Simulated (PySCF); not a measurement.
**Removal energies of Cm⁶⁰⁺ from EOM-IP-GCCSD**

Reference: closed-shell Cm⁶⁰⁺, [Kr]; one electron is removed. Calculated with PySCF 2.14, two-component X2C-1e with screened spin-orbit coupling, an even-tempered Gaussian basis (18 s from 4.5 bohr⁻², ratio 2.6; 16 p from 5.9 bohr⁻², ratio 2.6; 11 d from 5.9 bohr⁻², ratio 2.6; 5 f from 6.1 bohr⁻², ratio 2.8); frozen [Ar] 3d10; the 112 highest virtual spinors dropped; of the others 74 kept and the rest restored at second order. No Breit or QED terms. Binding energies in eV.

| level | Koopmans | second order | EOM-CCSD |
| --- | --- | --- | --- |
| 4p1/2 | 4465.9 | 4465.7 | 4465.6 |
| 4p3/2 | 4078.6 | 4079.9 | 4080.0 |

For comparison, the ionisation energy of Cm⁶⁰⁺ is 4078 ± 10 eV (theoretical estimate listed by NIST; NIST Atomic Spectra Database, ionization energies).

Time and hardware: the PySCF run behind this took 2.7 s of wall time on one thread of Arm Neoverse V1. The host was shared with other jobs, which can slow a run. Work shared with other runs, such as the integrals, isn't counted.
